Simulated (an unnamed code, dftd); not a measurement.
Species: CH$_{5}$ClOSi, charge 0, singlet. CH5ClOSi (SMILES OC[SiH2]Cl).
B3LYP-D3(BJ)/def2-TZVP minimum from the unnamed code:
```xyz
9

O     -2.1437     0.2378    -0.4725
C     -1.2222    -0.8536    -0.5392
Si     0.5842    -0.3125    -0.5878
Cl     1.1119     0.6211     1.1763
H     -2.0119     0.8089    -1.2369
H     -1.4284    -1.5048    -1.4014
H     -1.3991    -1.4557     0.3540
H      1.4734    -1.4783    -0.7830
H      0.7692     0.6657    -1.6841
```
Charge 0, spin multiplicity 1.

Quantity: enthalpy of formation at 298 K (by atomisation, with harmonic B3LYP-D3(BJ) thermal terms and the atoms' measured values of the G2/97 table; no spin-orbit terms), in kcal/mol. Radicals and triplets start from unrestricted determinants; spin-orbit coupling is neglected. Cores are frozen in correlated methods. Rows without X2C or -DK are non-relativistic. CBS(X,Y): correlation extrapolated as X^-3, Hartree-Fock from the larger set. A bracket is a step between two methods taken in the basis named. Functionals run without relativity, which enters their misses. Double hybrids freeze cores in their MP2 part. '+ core + X2C': CCSD(T) terms for core correlation (cc-pwCVTZ, 1s frozen past Ne) and scalar relativity (cc-pVTZ-DK). Where a partner has so few electrons that a lower coupled-cluster level is exact, that level stands in.

| level | program | enthalpy of formation at 298 K (kcal/mol) | difference against the last row |
|---|---|---|---|
| HF/cc-pV(T+d)Z | unnamed code | 123.1 | 203.4 |
| PBE0/def2-TZVPD | unnamed code | -70.3 | 10.0 |
| wB97M-V/def2-TZVPD | unnamed code | -79.0 | 1.3 |
| B2PLYP/def2-TZVPD | unnamed code | -64.3 | 16.0 |
| B2GP-PLYP-D4/def2-TZVPD | unnamed code + dftd4 | -65.0 | 15.3 |
| CCSD/cc-pV(D+d)Z | unnamed code | -7.4 | 72.9 |
| CCSD(T)/CBS(cc-pV(T+d)Z,cc-pV(Q+d)Z) + core + X2C | unnamed code | -79.7 | 0.6 |
| CCSDT(Q)/cc-pV(D+d)Z | unnamed code | -14.8 | 65.5 |
| CCSD(T)/CBS(cc-pV(T+d)Z,cc-pV(Q+d)Z) + [CCSDT(Q) - CCSD(T)]/cc-pV(D+d)Z + core + X2C | unnamed code | -80.3 | 0.0 |
